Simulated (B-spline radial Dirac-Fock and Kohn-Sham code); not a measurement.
In the model described below, an L3 (2p3/2) vacancy in Md²⁺, 1s2 2s2 2p6 3s2 3p6 3d10 4s2 4p6 4d10 4f14 5s2 5p6 5d10 5f13 6s2 6p6, inside a Watson sphere of charge -2 and radius 1.6 Å (a model of the Madelung potential; inside it an electron's potential energy is raised by 18.0 eV), lives for 0.062 fs, which corresponds to a natural width of 10.6 eV. Out of 1000 such holes, about 520 decay by emitting a photon and the rest by ordinary Auger emission. The strongest X-ray line is Lα1 (L3-M5) at 16736.7 eV, with 66 % of the radiative rate. The strongest electron group is L3-M4M5 near 11732 eV, with 17 % of the non-radiative rate.

These are calculated numbers from an atomic code on a B-spline grid; the model is a relativistic independent-particle model: LDA orbitals of the hole state, radiative multipoles to third order, Auger rates from the Coulomb interaction with a continuum orbital, Dirac-Fock energies.
